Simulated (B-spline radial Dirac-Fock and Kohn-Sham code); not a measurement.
## Energy-loss ionisation edge N3 (4p3/2) of Th

System: the free thorium atom, configuration [Rn] 6d2 7s2. Method: the first Born approximation with generalised oscillator strengths from a Dirac-Hartree-Slater potential (longitudinal and transverse terms; continuum final states only, so no white lines or fine structure). Computed with a B-spline atomic structure program. The edge is taken at 966.4 eV (tabulated value).

Input file task.json (cfg lists n, l and occupation; rrms is the nuclear radius in fm):

```json
{"items": [{
  "Z": 90,
  "q": 0,
  "cfg": [[1, 0, 2], [2, 0, 2], [2, 1, 6], [3, 0, 2], [3, 1, 6], [3, 2, 10], [4, 0, 2], [4, 1, 6], [4, 2, 10], [4, 3, 14], [5, 0, 2], [5, 1, 6], [5, 2, 10], [6, 0, 2], [6, 1, 6], [6, 2, 2], [7, 0, 2]],
  "A": 232,
  "rrms": 5.7848,
  "do": "eels",
  "beams": [[60, 5], [60, 50], [80, 5], [80, 50], [100, 10], [100, 100], [120, 5], [120, 50], [120, 100], [200, 5], [200, 10], [300, 5], [300, 10], [300, 100]],
  "edges": {"N3": 966.4}
}]}
```

Command: `python xray2_run.py task.json out`

Partial cross sections σ(β, Δ) in barn, integrated over a window Δ above the edge and up to the collection semi-angle β, for parallel illumination:

| E₀ (kV) | β (mrad) | Δ = 25 eV | Δ = 50 eV | Δ = 100 eV | Δ = 200 eV | Δ = 300 eV |
| --- | --- | --- | --- | --- | --- | --- |
| 60 | 5 | 13.9 | 26.7 | 49.2 | 84.1 | 109 |
| 60 | 50 | 166 | 328 | 633 | 1160 | 1590 |
| 80 | 5 | 17.5 | 33.7 | 62.2 | 107 | 139 |
| 80 | 50 | 150 | 297 | 575 | 1070 | 1470 |
| 100 | 10 | 49.1 | 95.3 | 178 | 314 | 417 |
| 100 | 100 | 162 | 323 | 640 | 1250 | 1790 |
| 120 | 5 | 23.1 | 44.6 | 82.7 | 143 | 187 |
| 120 | 50 | 129 | 256 | 498 | 936 | 1300 |
| 120 | 100 | 147 | 294 | 583 | 1140 | 1630 |
| 200 | 5 | 30.3 | 58.6 | 110 | 192 | 255 |
| 200 | 10 | 54.4 | 106 | 201 | 358 | 482 |
| 300 | 5 | ? | ? | ? | ? | ? |
| 300 | 10 | 56.5 | 110 | 210 | 377 | 511 |
| 300 | 100 | 98.9 | 197 | 390 | 758 | 1090 |

Task: Give the row for 300 kV and 5 mrad.

Result: 35.8 b for 25 eV, 69.5 b for 50 eV, 131 b for 100 eV, 232 b for 200 eV, 310 b for 300 eV.
